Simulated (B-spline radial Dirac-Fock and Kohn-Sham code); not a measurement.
# Photoionisation of radon ions at Cr Kα (5414.7 eV)

Method: Dirac-Hartree-Slater photoionisation with all multipoles and Dirac-Fock thresholds. Computed with an atomic code on a B-spline grid. Cross sections in kb; a dash marks an empty subshell or a threshold above the photon energy.

```csv
ion,configuration,total,3p3/2,3d5/2,4p1/2,5d5/2,6s
Rn,[Xe] 4f14 5d10 6s2 6p6,247.0,42.9,66.9,5.42,1.84,0.172
Rn⁴⁺,[Xe] 4f14 5d10 6s2 6p2,246.8,42.9,66.9,5.42,1.89,0.204
Rn⁵⁺,[Xe] 4f14 5d10 6s2 6p1,246.8,42.9,66.9,5.42,1.91,0.215
```
